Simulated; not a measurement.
Numerical settings for neutral rutherfordium, [Rn] 5f14 6d2 7s2. All-electron calculation, Dirac Kohn-Sham, BLYP, spin-unpolarised, spherical densities, finite nucleus; open shells fill j = l - 1/2 first; Fermi nuclear charge, rms radius 5.95 fm (estimated from 0.836 A^(1/3) + 0.57 fm). Program: a radial shooting solver on a logarithmic mesh with Libxc functionals. The defaults (mesh step 0.008 in ln r, mesh end at 40 bohr or more with all orbitals vanishing there, Anderson mixing 0.5 over 9 steps, residual threshold near 1e-9 with the energy settled to 1e-9 hartree or 1e-11 of itself, here a cap of 56 iterations) give E = -38714.564 hartree and 6d3/2 at -2.295 eV in 15 iterations. Run on one thread of a shared host, so times are rough (Intel(R) Xeon(R) Platinum 8488C): 0.41 s of CPU time, 0.41 s wall, 15 iterations on 2440 mesh points. One setting is changed at a time: mesh step in ln r 0.2; mesh step in ln r 0.03; mesh step in ln r 0.08; mesh end (bohr) 5; mesh end (bohr) 20; residual threshold 0.1; residual threshold 0.001; mixing 0.05; linear mixing, mixing 0.2; linear mixing, mixing 1; mixing history 3; iteration cap 3. Which runs fail to converge, and which converge to a wrong energy?

Answer. Not converged within the cap: mesh step in ln r 0.2; mesh step in ln r 0.08; linear mixing, mixing 0.2; linear mixing, mixing 1; iteration cap 3. Settled on a wrong energy, with an occupied level pushed above zero by the early mesh end: mesh end (bohr) 5 (+0.224 hartree). Apart from these: no run marked as converged misses the energy by more than 1 mhartree.
